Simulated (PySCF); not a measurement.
Intended: Cd (SMILES [Cd]), singlet (core potentials on Cd), HF/def2-SVP run with PySCF.

The PySCF input:
```python
from pyscf import gto, scf

mol = gto.M(
    atom='''
Cd    0.00000000    0.00000000    0.00000000
''',
    basis='def2-svp',
    ecp={'Cd': 'def2-svp'},
    verbose=4,
    spin=2,
)

mf = scf.UHF(mol)
mf.kernel()
```

What the program printed (banner, timings and long lists left out):

```
PySCF version 2.14.0

[INPUT] verbose = 4
[INPUT] num. atoms = 1
[INPUT] num. electrons = 20
[INPUT] charge = 0
[INPUT] spin (= nelec alpha-beta = 2S) = 2
[INPUT] symmetry False subgroup None
[INPUT] Mole.unit = angstrom
[INPUT] Symbol           X                Y                Z      unit          X                Y                Z       unit  Magmom
[INPUT]  1 Cd     0.000000000000   0.000000000000   0.000000000000 AA    0.000000000000   0.000000000000   0.000000000000 Bohr   0.0

nuclear repulsion = 0
number of shells = 11
number of NR pGTOs = 57
number of NR cGTOs = 31
basis = def2-svp
ecp = {'Cd': 'def2-svp'}

******** <class 'pyscf.scf.uhf.UHF'> ********
method = UHF
initial guess = minao
damping factor = 0
level_shift factor = 0
DIIS = <class 'pyscf.scf.diis.CDIIS'>
diis_start_cycle = 1
diis_space = 8
diis_damp = 0
SCF conv_tol = 1e-09
SCF conv_tol_grad = None
SCF max_cycles = 50
direct_scf = True
direct_scf_tol = 1e-13
number electrons alpha = 11  beta = 9
Set gradient conv threshold to 3.16228e-05
init E= -152.216010506294

cycle= 1 E= -166.41872270366  delta_E= -14.2  |g|= 0.866  |ddm|= 2.32
cycle= 2 E= -166.687777968745  delta_E= -0.269  |g|= 0.419  |ddm|= 1.61
cycle= 3 E= -166.748727303477  delta_E= -0.0609  |g|= 0.0254  |ddm|= 0.35
cycle= 4 E= -166.749917391585  delta_E= -0.00119  |g|= 0.00851  |ddm|= 0.118
cycle= 5 E= -166.750072456007  delta_E= -0.000155  |g|= 0.00115  |ddm|= 0.0561
cycle= 6 E= -166.750074110111  delta_E= -1.65e-06  |g|= 0.000248  |ddm|= 0.00443
cycle= 7 E= -166.750074192868  delta_E= -8.28e-08  |g|= 3.57e-05  |ddm|= 0.000778
cycle= 8 E= -166.750074195397  delta_E= -2.53e-09  |g|= 1.1e-05  |ddm|= 0.000117
cycle= 9 E= -166.750074195647  delta_E= -2.5e-10  |g|= 1.87e-06  |ddm|= 4.6e-05
Extra cycle  E= -166.750074195651  delta_E= -3.87e-12  |g|= 8.33e-07  |ddm|= 3.23e-06
converged SCF energy = -166.750074195651  <S^2> = 2.00267  2S+1 = 3.0017794
```

Find the mistake and give the fix.

The spin was typed as 2, which asks for the triplet, an excited state that the even electron count also allows. The run ends without an error, but with the wrong result: -166.75007 Eh against -166.84661 Eh for the correct input (60.58 kcal/mol). Signs: electrons (alpha, beta) 11, 9 in place of 10, 10; <S^2> 2.00 in place of 0.00. Mend: spin=0.
```diff
     ecp={'Cd': 'def2-svp'},
-    spin=2,
 )
-mf = scf.UHF(mol)
+mf = scf.RHF(mol)
 mf.kernel()
```
